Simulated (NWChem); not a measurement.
Molecule: AlH$_{4}$O$_{3}$F; SMILES of its parts O.[Al]([F])([OH])[OH]

```xyz
9

Al     0.0078     0.2472     0.1150
F      1.3909    -0.0947     1.0091
O     -0.2181     1.8419    -0.4416
H      0.4626     2.5141    -0.4039
O     -1.3893    -0.7266     0.3960
H     -2.2103    -0.4261     0.7843
O      0.4358    -1.0293    -1.3237
H     -0.3520    -1.5875    -1.1712
H      1.2083    -1.5475    -1.0557
```
Atoms are numbered in this order, from 1.

All runs: NWChem. Pople sets run with spherical d functions. Structure relaxed at the PBE0/def2-SVP level. Vzz is the largest principal value of the second derivative of the potential at the nucleus (NWChem prints the opposite sign); η is the asymmetry. Non-relativistic.

| level | Vzz Al1 (a.u.) | η Al1 | Vzz O3 (a.u.) | η O3 | Vzz O5 (a.u.) | η O5 | Vzz O7 (a.u.) | η O7 |
|---|---|---|---|---|---|---|---|---|
| CAM-B3LYP/def2-SVP | 0.572 | 0.28 | 1.430 | 0.22 | 1.418 | 0.37 | -1.464 | 0.79 |
| CAM-B3LYP/6-31G* | 0.572 | 0.28 | 1.389 | 0.24 | 1.378 | 0.38 | -1.407 | 0.78 |
| B3LYP/6-31G* | 0.556 | 0.28 | 1.395 | 0.24 | 1.383 | 0.38 | -1.422 | 0.77 |
| B3LYP/def2-SVP | 0.556 | 0.28 | 1.436 | 0.22 | 1.423 | 0.37 | ___ | 0.78 |

### Question
What belongs in the gaps?

### Answer

- B3LYP/def2-SVP, Vzz O7 (a.u.): -1.479
